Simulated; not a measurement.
Consider the ligand exchange at the Si–C bond: `C[Si](C)(N)Cl` + H–F → `C[Si](N)(F)Cl` + CH₄.

Calculated with an electronic-structure code (gas phase, PBE0-D4/def2-TZVP geometries, no zero-point term in ΔE). CCSD(T)/CBS adds triple-zeta CCSD(T) − MP2 to the extrapolated MP2 energy (def2 sets, frozen cores). This one scheme is used for every species. Functionals use def2-TZVPP. One conformer a species, not always the lowest.

CCSD(T)/CBS gives -1.54 eV.

(1) Another level gave -1.48 eV. Which?
A. PBE-D4/def2-TZVPP
B. revPBE/def2-TZVPP
C. ωB97X-V/def2-TZVPP
D. CAM-B3LYP/def2-TZVPP

Largest T1 diagnostic among the species: 0.010.

Results:

(1) A. PBE-D4 -1.48, revPBE -1.54, CAM-B3LYP -1.72, ωB97X-V -1.60 eV.

From BLYP to BHLYP (50 % exact exchange), in def2-TZVPP and without D4, ΔE moves by −0.05 eV. The D4 term adds +0.08 eV with B3LYP and +0.05 eV with PBE0; it sums over pairs of atoms, weighted by their polarisabilities, and B3LYP, whose exchange is more repulsive, gets the larger term. In def2-TZVPP, CCSD(T) changes the Hartree–Fock value by +0.26 eV (the triples alone add +0.03 eV) and MP2 changes it by +0.28 eV.

B3LYP here is the variant with VWN-RPA as its local correlation; programs differ in this.

CCSD(T)/CBS has its own doubt, a few kJ/mol and more with outer-core shells, so smaller differences from it don't rank the levels.

Wall times of runs on species here (2 to 13 atoms): PBE-D4/def2-TZVPP single point (4 runs), 0.2 to 3.6 s each; wB97X-V/def2-TZVPP single point (4 runs), 0.4 to 11 s each; PBE0-D4/def2-TZVP relaxation (4 runs), 0.76 to 48 s each; PBE0-D4/def2-TZVP vibrational analysis (4 runs), 1.2 s to 4.1 min each. They ran on 2 to 4 threads of Arm Neoverse V1 (where recorded). Some hosts were shared, so the times are rough. The program was a development build.
